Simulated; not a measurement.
Charge is removed step by step from the 1s1/2 level of the radon ion Rn70+, starting from [Ne] 3s2 3p4. Method: Dirac Kohn-Sham, LDA (Slater exchange, Perdew-Wang correlation), spin-unpolarised, spherical densities, finite nucleus; open shells fill j = l - 1/2 first; Fermi nuclear charge, rms radius 5.6915 fm; computed with a radial shooting solver on a logarithmic mesh with Libxc functionals.

removed (e)  E - E(0) (eV)  eigenvalue (eV)  E minus straight line (eV)
0                    0.000          -104368                       0.000
0.1                10444.4          -104520                     -67.844
0.2                  20904          -104672                    -120.532
0.3                  31379          -104823                    -158.087
0.4                  41869          -104974                    -180.538
0.5                  52373          -105124                    -187.914
0.6                  62893          -105274                    -180.249
0.7                  73428          -105424                    -157.580
0.8                  83978          -105574                    -119.950
0.9                  94543          -105723                     -67.406
1                   105123          -105871                       0.000

Removing the whole electron costs 105123 eV by Delta-SCF, against 104368 eV from minus the eigenvalue at the starting occupation. Slater's transition state (half an electron removed) gives 105124 eV. Integrating minus the eigenvalue over the occupation (Janak's theorem) gives 105123 eV. The mean slope of the eigenvalue, de/dn, is 1500 eV per electron.

Timing: 11 timed runs behind this took 0.04 s of wall time each, on one thread (processor not recorded).
